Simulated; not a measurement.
Ho II, 66 electrons, occupied as [Xe] 4f11 6s1 (the NIST ground configuration). Calculated with a radial shooting solver on a logarithmic mesh with Libxc functionals: scalar-relativistic Kohn-Sham, OLYP, spin-polarised, spherical densities, point nucleus; open shells are filled with parallel spins first (spin-orbit coupling, left out, can overturn this in heavy ions).

Normalised radial functions P(r) = r R(r), r in bohr:

r,5p down
0.001191,0.0015
0.001615,0.0024
0.002188,0.0041
0.00299,0.0069
0.004052,0.0115
0.005491,0.0191
0.007502,0.0315
0.01017,0.0504
0.01389,0.0791
0.01882,0.1172
0.02551,0.1624
0.03485,0.2041
0.04724,0.2151
0.06453,0.1585
0.08746,0.0135
0.1185,-0.1853
0.1619,-0.3100
0.2195,-0.1904
0.2974,0.1641
0.4063,0.4560
0.5507,0.3047
0.7523,-0.2627
1.02,-0.7860
1.382,-0.9267
1.888,-0.6811
2.559,-0.3362
3.467,-0.1128
4.737,-0.0216
6.42,-0.0021
8.771,-0.0001
11.89,0.0000

5p down: eigenvalue -31.840 eV, 3 radial nodes at r = 0.0894, 0.262, 0.661 bohr, <r> = 1.52 bohr, 90 % of the charge inside 2.24 bohr.

Run time: the run behind this needed 0.46 s (wall time) on one thread of Arm Neoverse N1. The host was shared, so the time is rough.
